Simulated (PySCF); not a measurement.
**Telling isomers of C₃H₁₂O₂Si₃ apart by NMR**

[PySCF 2.14.0 with density-fitted response routines: PBE0-D3(BJ)/def2-SVP structure; shielding tensors at PBE0/pcSseg-1 (GIAO); one computed conformer; no solvent model; one averaged value for each set of equivalent atoms; relativity neglected]

References, each an isolated molecule treated in the same way: TMS for ¹H, ¹³C. Where no couplings were computed, multiplicities follow the n + 1 count of equivalent neighbours, and m marks all less simple cases (inequivalent or close neighbours, rings, F or P nearby). Shifts are as computed. Against solution values, carbons near 30 ppm lie about +2 ppm off and those near 130 ppm about +5 ppm. Of 1309 compounds with measured shifts, 239 miss one by over three times the rms of a fit or turn the order of signals round; such compounds aren't used in these exercises.

(1) Tabulate the signals of `C=CC[SiH](O[SiH3])O[SiH3]`, `C=C(C)[SiH2]O[SiH2]O[SiH3]`, `[SiH3]O[SiH](O[SiH3])C1CC1`, `C=C(C)[SiH](O[SiH3])O[SiH3]` and their relative energies.

(2) What is the quickest way to tell C=C(C)[SiH2]O[SiH2]O[SiH3] from C=C(C)[SiH](O[SiH3])O[SiH3]?

(3) What is the quickest way to tell [SiH3]O[SiH](O[SiH3])C1CC1 from C=C(C)[SiH](O[SiH3])O[SiH3]?

(4) What is the quickest way to tell C=C(C)[SiH2]O[SiH2]O[SiH3] from [SiH3]O[SiH](O[SiH3])C1CC1?

Results:

(1) 
```tsv
SMILES	carbon types	δC	δH	E rel. (kcal/mol)
C=CC[SiH](O[SiH3])O[SiH3]	1×CH 2×CH2	141.2, 125.1, 29.8	6.16 (m, 1H), 5.48 (m, 1H), 5.47 (m, 1H), 5.09 (s, 6H), 4.79 (t, 1H), 1.65 (m, 2H)	0.0
C=C(C)[SiH2]O[SiH2]O[SiH3]	1×C 1×CH2 1×CH3	153.1, 138.4, 22.8	6.27 (br s, 1H), 6.07 (br s, 1H), 5.11 (s, 2H), 5.04 (s, 2H), 4.89 (s, 3H), 1.91 (s, 3H)	1.1
[SiH3]O[SiH](O[SiH3])C1CC1	1×CH 2×CH2	2.2, -1.6	5.11 (s, 6H), 4.91 (d, 1H), 0.60 (m, 2H), 0.40 (m, 2H), -0.42 (m, 1H)	2.7
C=C(C)[SiH](O[SiH3])O[SiH3]	1×C 1×CH2 1×CH3	151.2, 136.9, 22.7	5.96 (m, 1H), 5.85 (m, 1H), 5.16 (s, 6H), 4.88 (s, 1H), 1.90 (s, 3H)	0.1
```

Energies are electronic energies at PBE0/pcSseg-1 on these geometries, without zero-point or thermal terms, each for the one conformer computed, which needn't be the lowest.

(2) Both give the same number of carbon signals, with the same numbers of each carbon type, so the positions decide. The first has a fully substituted alkene carbon (C) at 153.1 ppm, the second a fully substituted alkene carbon (C) at 151.2 ppm.

(3) Count the carbon signals: 2 against 3. The first has a three-membered-ring carbon (CH2) at 2.2 ppm, the second a fully substituted alkene carbon (C) at 151.2 ppm. In the proton spectra the most deshielded non-exchanging signals are 5.11 (s, 6H) and 5.96 (m, 1H).

(4) Count the carbon signals: 3 against 2. The first has a fully substituted alkene carbon (C) at 153.1 ppm, the second a three-membered-ring carbon (CH2) at 2.2 ppm. In the proton spectra the most deshielded non-exchanging signals are 6.27 (br s, 1H) and 5.11 (s, 6H).

Cost: 4 timed runs behind this (PBE0/pcSseg-1 NMR shielding; inputs of 20 atoms) took 43 s to 2 min of wall time each, on one thread of various Arm Neoverse and Intel Xeon processors. The hosts were shared with other jobs, which can slow a run.
